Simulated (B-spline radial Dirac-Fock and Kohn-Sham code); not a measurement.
# The L3-M45M45 Auger spectrum of Fr⁺

System: francium as Fr⁺, configuration [Xe] 4f14 5d10 6s2 6p6, inside a Watson sphere of charge -1 and radius 1.8 Å (a model of the Madelung potential; inside it an electron's potential energy is raised by 8.0 eV).

The run's input, task.json:

```json
{"items": [{
  "Z": 87,
  "q": 1,
  "cfg": [[1, 0, 2], [2, 0, 2], [2, 1, 6], [3, 0, 2], [3, 1, 6], [3, 2, 10], [4, 0, 2], [4, 1, 6], [4, 2, 10], [4, 3, 14], [5, 0, 2], [5, 1, 6], [5, 2, 10], [6, 0, 2], [6, 1, 6]],
  "A": 223,
  "rrms": 5.6951,
  "watson": [-1, 1.8],
  "do": ["binding", "quiet", "double"]
}]}
```

Launch: `python xray_run.py task.json out`

Model: relaxed Dirac-Fock hole states (ΔSCF) with Breit and QED corrections and a finite nucleus. Program: a radial atomic solver. The two-hole levels come from diagonalising the Coulomb interaction among the jj configurations; intensities are independent-particle Coulomb rates. Kinetic energies are from the vacuum level. The model has no electron correlation.

```csv
kinetic energy (eV),J,leading jj holes (weight),leading LS term (weight)
8638.7,0,M4M4 (1.00),³P0 (0.53)
8667.2,2,M4M4 (1.00),³F2 (0.63)
8791.5,4,M4M5 (1.00),¹G4 (0.84)
8792.7,1,M4M5 (1.00),³P1 (1.00)
8798.1,2,M4M5 (1.00),³P2 (0.51)
8809.7,3,M4M5 (1.00),³F3 (1.00)
8908.3,0,M5M5 (1.00),¹S0 (0.53)
8932.3,2,M5M5 (1.00),¹D2 (0.49)
8942.5,4,M5M5 (1.00),³F4 (0.84)
```

The intensity is shared as follows: 8791.5 eV 47.5 %, 8942.5 eV 25.3 %, 8932.3 eV 8.0 %, 8809.7 eV 7.9 %, 8798.1 eV 6.1 %, 8667.2 eV 2.7 %, 8908.3 eV 1.5 %, 8792.7 eV 0.5 %, 8638.7 eV 0.5 %.

The strongest line, by its leading LS label ¹G4, lies at 8791.5 eV. The mean weight of the leading component is 1.00 in jj and 0.71 in LS coupling, so jj labels describe these levels better.

Values without a named source are computed, but for edge energies of neutral atoms, which are taken from tables.
